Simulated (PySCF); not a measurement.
## A small calculation by hand: chemical shift, span and skew from a shielding tensor

CH₆ClGeN, SMILES [NH2][Ge@@H]([CH3])[Cl]. Atoms are numbered in the order given.

```xyz
10

C     -1.4813    -1.2882    -0.1104
Ge     0.0250    -0.1186    -0.4300
N      1.5694    -1.0683    -0.2846
Cl    -0.1009     1.4747     1.0712
H     -1.4948    -2.0957    -0.8566
H     -1.4041    -1.7281     0.8942
H     -2.4199    -0.7204    -0.1703
H      0.0364     0.5921    -1.7899
H      1.6787    -1.5765     0.5893
H      2.4198    -0.5401    -0.4615
```
Charge 0, spin multiplicity 1.

Geometry optimised at PBE0-D3(BJ)/def2-SVP. The structure was generated by enumeration; whether it is a known compound was not checked. Other conformers were not sampled.

GIAO shieldings from KT2/pcSseg-1 in PySCF, non-relativistic, no solvent. The symmetric part of the tensor of N3 has the principal values 201.2, 217.5, 243.2 ppm. The same nucleus in NH3 has σ = 266.2 ppm at this level (PySCF, at its B3LYP-D3(BJ)/def2-TZVP geometry). Without spin–orbit terms, shifts of atoms bonded to Cl or Br come out too high.

**Question.** Work out the isotropic shielding, the ¹⁵N shift against NH3, the span and the skew.

**Answer.** 
σ(iso) = (σ11 + σ22 + σ33)/3 = 220.6 ppm. δ = σ(ref) − σ(iso) = 266.2 − (220.6) = 45.6 ppm.
Span Ω = σ33 − σ11 = 42.0 ppm. Skew κ = 3(σ(iso) − σ22)/Ω = 0.22. Tumbling in solution averages the tensor to δ; in a static solid the shielding alone would spread this spin-1/2 line over Ω.
